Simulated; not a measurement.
Results of a calculation; reference values are marked as such.
All-electron atom: Cd6+ in [Kr] 4d5 5p1 (not the ground configuration). Code: a radial shooting solver on a logarithmic mesh with Libxc functionals. Model: scalar-relativistic Kohn-Sham, LDA (Slater exchange, Perdew-Wang correlation), spin-polarised, spherical densities, finite nucleus; open shells are filled with parallel spins first (spin-orbit coupling, left out, can overturn this in heavy ions); Fermi nuclear charge, rms radius 4.6087 fm.

Normalised radial functions P(r) = r R(r), r in bohr:

r,4s down,4d up
0.002097,0.0969,0.0000
0.003179,0.1352,0.0000
0.004819,0.1830,0.0002
0.007306,0.2355,0.0005
0.01107,0.2788,0.0016
0.01679,0.2831,0.0050
0.02545,0.2015,0.0149
0.03858,-0.0069,0.0417
0.05848,-0.3046,0.1069
0.08864,-0.4752,0.2388
0.1344,-0.1913,0.4351
0.2037,0.4822,0.5760
0.3088,0.6602,0.3993
0.4681,-0.2897,-0.2293
0.7096,-1.2327,-0.9207
1.076,-0.9444,-1.0188
1.644,-0.2502,-0.5298
2.491,-0.0198,-0.1174
3.777,-0.0003,-0.0075
5.725,0.0000,-0.0001

4s down: eigenvalue -203.42 eV, 3 radial nodes at r = 0.0382, 0.153, 0.425 bohr, <r> = 0.853 bohr, 90 % of the charge inside 1.23 bohr. 4d up: eigenvalue -107.93 eV, 1 radial node at r = 0.412 bohr, <r> = 1.06 bohr, 90 % of the charge inside 1.59 bohr.

The run behind this took 0.17 s of wall time on one thread (processor not recorded).
